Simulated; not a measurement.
The numbers below are computed, except where a source is named.
Polarisability of the einsteinium ion Es3+, [Rn] 5f10, at imaginary frequency. Code: a radial shooting solver on a logarithmic mesh with Libxc functionals. Model: scalar-relativistic Kohn-Sham, PBE, spin-unpolarised, spherical densities, finite nucleus; Fermi nuclear charge, rms radius 5.85 fm (estimated from 0.836 A^(1/3) + 0.57 fm). Response by self-consistent Sternheimer equations with the Hartree and adiabatic LDA kernel, the relativistic mass of each level held fixed and spin-orbit coupling left out.

w (hartree)  alpha1(iw) (bohr^3)
0.00266                    7.292
0.0143                     7.290
0.0360                     7.278
0.0697                     7.241
0.118                      7.151
0.186                      6.968
0.280                      6.647
0.413                      6.156
0.605                      5.475
0.892                      4.580
1.35                       3.478
2.12                       2.294
3.59                       1.244
6.94                      0.4961
17.5                      0.1134

Static values: alpha1 = 7.292 bohr^3 (1.081 angstrom^3; uncoupled 16.02). C6 = 51.56, triple-dipole C9 = 253.5 atomic units. One-pole (London) frequency 4 C6 / (3 alpha1^2) = 1.293 hartree, against 1.245 for minus the highest occupied eigenvalue.

Cost: the run behind this needed 1.4 s of wall time on one thread (processor not recorded).
